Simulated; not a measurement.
A set of 12 reactions (substitution), with CCSD(T)/CBS values in kJ/mol:

```json
{"reaction": "`OC[SiH2][SbH2]` + HCl → `ClC[SiH2][SbH2]` + H₂O", "ΔE": "-40.7"}
{"reaction": "`C#CC(F)CCl` + `[OH][SbH2]` → `C#C[O][SbH2]` + `FCCCl`", "ΔE": "47.9"}
{"reaction": "`O[CH2][GaH2]` + `[OH][SnH3]` → `OC[O][SnH3]` + `[GaH3]`", "ΔE": "23.9"}
{"reaction": "`N#Cc1ccco1` + HI → `Ic1ccco1` + `C#N`", "ΔE": "39.1"}
{"reaction": "`CCCC#N` + `C[SiH](N)N` → `C[SiH](N)NC#N` + `CCC`", "ΔE": "27.0"}
{"reaction": "`CC1(C)CCCCC1` + `O[SiH2]S` → `CO[SiH2]S` + `CC1CCCCC1`", "ΔE": "68.3"}
{"reaction": "`FCC(=S)[SiH2]S` + `N=CO` → `O/C=N/CF` + `S=C[SiH2]S`", "ΔE": "19.9"}
{"reaction": "`N#Cc1ccco1` + HBr → `Brc1ccco1` + `C#N`", "ΔE": "52.5"}
{"reaction": "`CC(C)(C)OC=O` + `CNC=N` → `CN(C=N)C=O` + `CC(C)(C)O`", "ΔE": "-9.0"}
{"reaction": "`N=C(N)[SeH]` + HCl → `N=C(Cl)[SeH]` + NH₃", "ΔE": "42.3"}
{"reaction": "`[CH3][AlH][O][SiH2]O` + `FB(F)[SeH]` → `C[Se]B(F)F` + `O[SiH2][O][AlH2]`", "ΔE": "48.5"}
{"reaction": "`CSCF` + `C=C(O)S` → `C=C(O)SCF` + CH₃SH", "ΔE": "-1.6"}
```

Calculated with an electronic-structure code (gas phase, PBE0-D4/def2-TZVP geometries, no zero-point term in ΔE). CBS: MP2 limit from def2 TZ/QZ plus the TZ coupled-cluster correction, frozen cores. This one scheme is used for every species. Functionals use def2-TZVPP. B3LYP here is the variant with VWN-RPA as its local correlation; programs differ in this. Elements past krypton have def2 core potentials. For Br, Ga, I, Sb, Se, Sn outer-core shells are correlated without core-valence functions, which leaves a few kJ/mol of doubt a bond. Scalar relativity is left out up to krypton. Each species was taken in one conformer, which may not be the lowest.

(1) Give the mean, mean absolute and largest difference (level minus CCSD(T)/CBS, kJ/mol) for: r2SCAN-D4, PBE0-D4, B3LYP-D4, ωB97X-V, B2PLYP, r2SCAN, PBE0, B3LYP, MP2/def2-TZVPP, CCSD/def2-TZVPP, HF/def2-QZVPP, MP2/def2-QZVPP, SCS-MP2/def2-QZVPP, HF/CBS(def2). (Best estimate.)

The largest T1 diagnostic in the set is 0.015, for `CN(C=N)C=O` (customary mark 0.02).

CCSD(T)/CBS is a level of theory with its own doubt, and the functionals carry their triple-zeta basis error, so these figures describe this set and don't rank the functionals.

## Answers

(1) Computed: 
```csv
level,mean,mean absolute,largest
r2SCAN-D4,1.4,8.7,21.5
PBE0-D4,0.4,7.5,18.9
B3LYP-D4,-1.0,8.1,-17.2
ωB97X-V,-1.1,6.4,-12.0
B2PLYP,-0.8,6.2,12.9
r2SCAN,1.2,8.7,21.9
PBE0,0.3,8.6,21.5
B3LYP,-1.1,10.4,-22.6
MP2/def2-TZVPP,0.3,1.8,7.3
CCSD/def2-TZVPP,-0.3,3.8,-7.3
HF/def2-QZVPP,-3.6,13.4,-29.9
MP2/def2-QZVPP,0.4,2.5,7.8
SCS-MP2/def2-QZVPP,-1.4,1.5,-4.3
HF/CBS(def2),-3.6,13.4,-30.0
```

Wall-clock times of runs on species here (2 to 24 atoms): PBE0-D4/def2-TZVPP single point (45 runs), 0.2 to 20 s each on 2 to 5 threads, plus one NVIDIA H100 GPU for 3 of the runs; wB97X-V/def2-TZVPP single point (45 runs), 0.5 to 29 s each on 2 to 5 threads, plus one NVIDIA H100 GPU for 3 of the runs; MP2/def2-QZVPP single point (33 runs), 4.6 to 50 s each on 2 to 5 threads, plus one NVIDIA H100 GPU for 4 of the runs; PBE0-D4/def2-TZVP vibrational analysis (32 runs), 0.8 s to 3 min each on 2 to 4 threads, plus one NVIDIA H100 GPU for 2 of the runs. They ran on various AMD EPYC, Arm Neoverse and Intel Xeon processors (where recorded). Some hosts and some GPUs were shared, and the program was a development build.
